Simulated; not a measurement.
All-electron atom: La2+ in [Xe] 5d1. Calculated with a radial shooting solver on a logarithmic mesh with Libxc functionals: scalar-relativistic Kohn-Sham, SCAN, spin-polarised, spherical densities, finite nucleus; open shells are filled with parallel spins first (spin-orbit coupling, left out, can overturn this in heavy ions); meta-GGA in the generalised Kohn-Sham scheme; Fermi nuclear charge, rms radius 4.855 fm.

X-ray form factor f0, the Fourier transform of the density (f0(0) = 55):

| sin(theta)/lambda (1/angstrom) | f0 (electrons) |
|---|---|
| 0.05 | 54.150 |
| 0.1 | 51.860 |
| 0.15 | 48.725 |
| 0.2 | 45.338 |
| 0.25 | 42.096 |
| 0.3 | 39.181 |
| 0.4 | 34.373 |
| 0.5 | 30.523 |
| 0.6 | 27.236 |
| 0.8 | 22.023 |
| 1 | 18.540 |
| 1.25 | 15.707 |
| 1.5 | 13.459 |
| 2 | 9.521 |

Timing: the calculation behind this took 0.34 s on one thread (processor not recorded).
